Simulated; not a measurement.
Results of a calculation; reference values are marked as such.
How relativity changes the ionisation of the berkelium ion Bk2+ ([Rn] 5f9) to Bk3+ ([Rn] 5f8). Spin-unpolarised spherical Kohn-Sham, LDA (Slater exchange, Perdew-Wang correlation), point nucleus unless stated (finite: rms radius 5.8153 fm), a radial shooting solver on a logarithmic mesh with Libxc functionals. A level marked "c x" has the speed of light scaled by that factor and shares open shells by 2j + 1; other Dirac levels either fill j = l - 1/2 first or share by 2j + 1.

level                               E(Bk2+) (hartree)  E(Bk3+) (hartree)  IE (eV)   HOMO  <r> HOMO (bohr)
non-rel.                                  -29093.3061        -29092.1445   31.610     5f            1.117
scalar-rel.                               -32061.1031        -32060.1897   24.855     5f            1.223
scalar-rel., finite nucleus               -32031.9013        -32030.9875   24.867     5f            1.223
Dirac, 2j+1 shares                        -32212.5609        -32211.6579   24.574  5f7/2            1.250
Dirac, low j first                        -32212.6765        -32211.8069   23.664  5f7/2            1.256
Dirac, 2j+1 shares, finite nucleus        -32182.6538        -32181.7501   24.589  5f7/2            1.250
Dirac, c x 0.85                           -34230.2976        -34229.4823   22.186  5f7/2            1.331
Dirac, c x 1.5                            -30251.5017        -30250.4581   28.397  5f7/2            1.166
Dirac, c x 10                             -29116.6723        -29115.5133   31.537  5f7/2            1.118

NIST Atomic Spectra Database: 21.6 eV (semi-empirical). The relativistic part of the total energy of Bk2+ is -3089 hartree (Dirac, 2j+1 shares, finite nucleus), 11 % of the non-relativistic value. Spin polarisation and multiplet splitting of open shells are left out at every level.

Beside tabulated values, note that relativity, absent from the non-relativistic runs, is large for the heavy elements, and spin-unpolarised runs miss the spin-polarisation part of the exchange energy of open shells, and scalar-relativistic runs lack spin-orbit coupling.

Run times: 18 timed runs behind this took 0.13 to 0.23 s of wall time each (median 0.2 s), on one thread (processor not recorded).
